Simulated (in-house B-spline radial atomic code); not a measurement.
Whole-atom quantities along the 49-electron series, configuration [Kr] 4d10 4f3. Computed with an all-electron radial atomic-structure program (B-spline basis): non-relativistic Hartree-Fock, average of the configuration, point nuclei.

This level leaves out relativity, spin-orbit splitting included, which matters for heavy ions.

```tsv
ion	Z	E/Z² (Eh)	Σ<r²> (bohr²)	n(0)/Z³ (bohr⁻³)	Lamb diamagnetic shielding (ppm)	repulsion over attraction
Pt29+	78	-2.782	5.0318	0.71715	8739.33	0.11853
Au30+	79	-2.7915	4.8373	0.7175	8869.36	0.11732
Hg31+	80	-2.8008	4.6542	0.71784	8999.39	0.11612
Tl32+	81	-2.8099	4.4817	0.71817	9129.4	0.11495
Pb33+	82	-2.8188	4.3189	0.7185	9259.4	0.1138
Bi34+	83	?	?	?	?	?
Po35+	84	-2.8361	4.0196	0.71913	9519.37	0.11156
At36+	85	-2.8445	3.8819	0.71944	9649.34	0.11046
Rn37+	86	-2.8527	3.7513	0.71974	9779.3	0.10939
Fr38+	87	-2.8608	3.6274	0.72004	9909.26	0.10834
Ra39+	88	?	?	?	?	?
Ac40+	89	?	?	?	?	?
Th41+	90	-2.8841	3.2911	0.72089	10299.1	0.10528
```

Problem. Fill in the row of Bi34+.

Solution. E/Z² (Eh): -2.8275; Σ<r²> (bohr²): 4.1651; n(0)/Z³ (bohr⁻³): 0.71882; Lamb diamagnetic shielding (ppm): 9389.39; repulsion over attraction: 0.11267.

Problem. Fill in the row of Ra39+.

Solution. E/Z² (Eh): -2.8687; Σ<r²> (bohr²): 3.5096; n(0)/Z³ (bohr⁻³): 0.72033; Lamb diamagnetic shielding (ppm): 10039.2; repulsion over attraction: 0.1073.

Problem. Fill in the row of Ac40+.

Solution. E/Z² (Eh): -2.8765; Σ<r²> (bohr²): 3.3976; n(0)/Z³ (bohr⁻³): 0.72061; Lamb diamagnetic shielding (ppm): 10169.1; repulsion over attraction: 0.10628.

Problem. With what power of Z does the column «Σ<r²> (bohr²)» change over this range?

Solution. A fit of the logarithm of its size against log Z from Z = 78 to 90 has slope -2.96. Unscreened non-relativistic hydrogenic orbitals would give -2.

Time and hardware: 13 timed runs behind this took 0.05 to 0.11 s of wall time each (median 0.08 s), on one thread (processor not recorded).
